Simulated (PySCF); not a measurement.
**Fine-structure interval of Bk⁶⁰⁺ by level of theory**

Bk⁶⁰⁺ [Kr] 4d1 [4d3/2^1, M_J = 3/2] → Bk⁶⁰⁺ [Kr] 4d1 [4d5/2^1, M_J = 5/2], as a difference of total energies. Calculation: PySCF 2.14, in an even-tempered Gaussian basis (16 s from 11 bohr⁻², ratio 2.8; 14 p from 14 bohr⁻², ratio 2.8; 9 d from 14 bohr⁻², ratio 2.8; 3 f from 49 bohr⁻², ratio 3); the two-component X2C-1e Hamiltonian. Correlated levels: [Ar] 3d10 frozen; the 90 highest virtual spinors dropped. "Screened" scales the spin-orbit matrix elements by Boettger's factors to mimic the two-electron term; Breit and QED terms are absent.

```json
{"method": "GHF (screened spin-orbit)", "fine-structure interval (cm⁻¹)": "659900"}
{"method": "GMP2 (screened spin-orbit)", "fine-structure interval (cm⁻¹)": "661440"}
{"method": "GHF (bare spin-orbit)", "fine-structure interval (cm⁻¹)": "737170"}
```
